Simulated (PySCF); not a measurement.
Mean harmonic wavenumber (cm⁻¹) of eight halogen compounds: PBE-D3(BJ) beside B3LYP-D3(BJ), computed with PySCF for isolated molecules in the bases named; differences from unrounded values. The eight are the first of their class met in an unordered collection, after screening for sound electronic states; none was chosen by its value. Each level has its own optimised geometry.

```
molecule                                    basis  B3LYP-D3(BJ)  PBE-D3(BJ)  difference
--------------------------------------  ---------  ------------  ----------  ----------
fluoromethane (CH3F), SMILES CF         def2-TZVP          1908        1853         -54
Br₂, SMILES BrBr                        def2-TZVP           313         313          -1
C3H4F2O, SMILES O[C@H]1CC1(F)F           def2-SVP          1272           ?           ?
C4H7FO, SMILES CCO/C=C\F                 def2-SVP          1407           ?           ?
C4H7FO, SMILES C[C@@]1(O)C[C@H]1F        def2-SVP          1401        1362         -39
C5H7FO, SMILES C[C@H]1CO/C1=C\F          def2-SVP          1365        1327         -37
C4H2Cl3F, SMILES C(=C(Cl)C(F)(Cl)Cl)=C   def2-SVP           886           ?           ?
C5H7FO, SMILES C=C1C[C@@](C)(F)O1        def2-SVP          1351        1314         -37
```

**Question.** Fill in the missing entries. (Estimate from the structure and the level; the computed values follow.)

**Answer.** 
- C3H4F2O, SMILES O[C@H]1CC1(F)F, PBE-D3(BJ): 1237
- C3H4F2O, SMILES O[C@H]1CC1(F)F, difference: -35
- C4H7FO, SMILES CCO/C=C\F, PBE-D3(BJ): 1368
- C4H7FO, SMILES CCO/C=C\F, difference: -39
- C4H2Cl3F, SMILES C(=C(Cl)C(F)(Cl)Cl)=C, PBE-D3(BJ): 859
- C4H2Cl3F, SMILES C(=C(Cl)C(F)(Cl)Cl)=C, difference: -27

PBE-D3(BJ) lies below B3LYP-D3(BJ) in 8 and above it in 0 of the eight; the mean signed difference is -34 and the largest -54 cm⁻¹.
